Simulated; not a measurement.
Charge is removed step by step from the 6p (averaged over the sub-levels emptied) level of At, starting from [Hg] 6p5. Calculated with a radial shooting solver on a logarithmic mesh with Libxc functionals: Dirac Kohn-Sham, PBE, spin-unpolarised, spherical densities, point nucleus; open shells are shared between the two j in proportion to 2j + 1.

removed (e)  E - E(0) (eV)  eigenvalue (eV)  E minus straight line (eV)
0                    0.000           -6.878                       0.000
0.25                 1.950           -8.735                      -0.724
0.5                  4.373          -10.658                      -0.976
0.75                 7.284          -12.642                      -0.739
1                   10.698          -14.680                       0.000

Removing the whole electron costs 10.698 eV by Delta-SCF, against 6.878 eV from minus the eigenvalue at the starting occupation. Slater's transition state (half an electron removed) gives 10.658 eV. Integrating minus the eigenvalue over the occupation (Janak's theorem) gives 10.698 eV. The mean slope of the eigenvalue, de/dn, is 7.80 eV per electron. Ionisation energy of At in the NIST Atomic Spectra Database: 9.318 eV (measured).

Beside tabulated values, note that spin-unpolarised runs miss the spin-polarisation part of the exchange energy of open shells.

Run times: 5 timed runs behind this needed 0.18 s of wall time each, on one thread (processor not recorded).
